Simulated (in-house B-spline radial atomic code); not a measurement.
Whole-atom quantities along the 43-electron series, configuration [Kr] 4d7. Breit and QED terms are first order and not part of the total energy; the density at the nucleus is averaged over the nuclear charge. Computed with a B-spline radial code for spherical atoms: Dirac-Hartree-Fock, average of the configuration, finite nuclei.

| ion | Z | E/Z² (Eh) | Σ<r²> (bohr²) | n(0)/Z³ (bohr⁻³) | Lamb diamagnetic shielding (ppm) | repulsion over attraction | Breit energy (eV) | self-energy (eV) | vacuum polarisation (eV) | Dirac less non-relativistic energy (Eh) |
| --- | --- | --- | --- | --- | --- | --- | --- | --- | --- | --- |
| Os33+ | 76 | -2.8889 | 3.6884 | 3.4883 | 9266.23 | 0.10026 | 499.7 | 422.87 | -78.405 | -982.36 |
| Ir34+ | 77 | -2.9033 | 3.545 | 3.6375 | 9441.62 | 0.098914 | 522.73 | 444.98 | -83.716 | -1042.57 |
| Pt35+ | 78 | -2.9175 | 3.4097 | 3.7862 | 9619.11 | 0.097594 | 546.54 | 468.07 | -89.346 | -1105.74 |
| Au36+ | 79 | -2.9318 | 3.2817 | 3.9468 | 9798.87 | 0.096293 | 571.15 | 492.17 | -95.332 | -1172.03 |
| Hg37+ | 80 | -2.946 | 3.1606 | 4.111 | 9980.92 | 0.095014 | 596.56 | 517.35 | -101.68 | -1241.55 |
| Tl38+ | 81 | -2.9602 | 3.0459 | 4.2895 | 10165.4 | 0.093753 | 622.82 | 543.64 | -108.44 | -1314.46 |
| Pb39+ | 82 | -2.9743 | 2.9371 | 4.473 | 10352.4 | 0.092512 | 649.92 | 571.09 | -115.61 | -1390.86 |
| Bi40+ | 83 | -2.9885 | 2.8338 | 4.6687 | 10542.1 | 0.091289 | 677.91 | 599.74 | -123.23 | -1470.93 |
| Po41+ | 84 | -3.0027 | 2.7356 | 4.8667 | 10734.4 | 0.090083 | 706.79 | 629.66 | -131.31 | -1554.76 |
| At42+ | 85 | ? | ? | ? | ? | ? | ? | ? | ? | ? |
| Rn43+ | 86 | -3.0311 | 2.5534 | 5.2745 | 11127.5 | 0.087725 | 767.35 | 693.44 | -148.98 | -1734.35 |
| Fr44+ | 87 | ? | ? | ? | ? | ? | ? | ? | ? | ? |
| Ra45+ | 88 | -3.0597 | 2.3881 | 5.7754 | 11533.4 | 0.085426 | 831.84 | 762.98 | -169.05 | -1931.35 |
| Ac46+ | 89 | -3.0741 | 2.311 | 6.0852 | 11741.7 | 0.084296 | 865.64 | 800.1 | -180.15 | -2036.98 |
| Th47+ | 90 | -3.0885 | 2.2375 | 6.3175 | 11952.7 | 0.083187 | 900.45 | 838.86 | -191.71 | -2146.9 |
| Pa48+ | 91 | -3.1031 | 2.1671 | 6.6868 | 12168.6 | 0.082083 | 936.43 | 879.39 | -204.35 | -2262.62 |
| U49+ | 92 | -3.1176 | 2.0999 | 6.918 | 12386.8 | 0.081002 | 973.43 | 921.73 | -217.35 | -2382.62 |
| Np50+ | 93 | -3.1324 | 2.0355 | 7.3536 | 12610.9 | 0.079921 | 1011.72 | 966.08 | -231.75 | -2509.32 |
| Pu51+ | 94 | -3.1471 | 1.9739 | 7.6164 | 12837.3 | 0.078865 | 1051.07 | 1012.45 | -246.49 | -2640.45 |
| Am52+ | 95 | -3.162 | 1.9148 | 8.0055 | 13069.3 | 0.077813 | 1091.72 | 1060.97 | -262.54 | -2778.25 |
| Cm53+ | 96 | -3.1772 | 1.8581 | 8.5096 | 13306.9 | 0.076766 | 1133.73 | 1111.74 | -279.95 | -2922.94 |
| Bk54+ | 97 | -3.1924 | 1.8037 | 8.9672 | 13548.7 | 0.075733 | 1176.99 | 1164.78 | -298.27 | -3073.61 |
| Cf55+ | 98 | -3.2077 | 1.7515 | 9.4258 | 13795.4 | 0.074712 | 1221.58 | 1220.17 | -317.72 | -3230.88 |
| Es56+ | 99 | ? | ? | ? | ? | ? | ? | ? | ? | ? |
| Fm57+ | 100 | -3.2389 | 1.6532 | 10.449 | 14305.5 | 0.072696 | 1315.05 | 1338.62 | -360.71 | -3567.05 |

Problem. Fill in the row of At42+.

Solution. E/Z² (Eh): -3.0169; Σ<r²> (bohr²): 2.6423; n(0)/Z³ (bohr⁻³): 5.1034; Lamb diamagnetic shielding (ppm): 10929.8; repulsion over attraction: 0.088893; Breit energy (eV): 736.62; self-energy (eV): 660.88; vacuum polarisation (eV): -139.96; Dirac less non-relativistic energy (Eh): -1642.7.

Problem. Fill in the row of Fr44+.

Solution. E/Z² (Eh): -3.0454; Σ<r²> (bohr²): 2.4688; n(0)/Z³ (bohr⁻³): 5.5232; Lamb diamagnetic shielding (ppm): 11328.9; repulsion over attraction: 0.086567; Breit energy (eV): 799.09; self-energy (eV): 727.45; vacuum polarisation (eV): -158.72; Dirac less non-relativistic energy (Eh): -1830.64.

Problem. Fill in the row of Es56+.

Solution. E/Z² (Eh): -3.2232; Σ<r²> (bohr²): 1.7014; n(0)/Z³ (bohr⁻³): 9.9372; Lamb diamagnetic shielding (ppm): 14047.8; repulsion over attraction: 0.073699; Breit energy (eV): 1267.6; self-energy (eV): 1278.08; vacuum polarisation (eV): -338.57; Dirac less non-relativistic energy (Eh): -3395.39.

Problem. With what power of Z does the column «Dirac less non-relativistic energy (Eh)» change over this range?

Solution. A fit of the logarithm of its size against log Z from Z = 76 to 100 has slope 4.70. An unscreened hydrogenic electron would give 4 at low Z; screening and relativity both raise the apparent power.

Cost: 50 timed runs behind this took 0.04 to 1.2 s of wall time each (median 0.35 s), on one thread (processor not recorded).
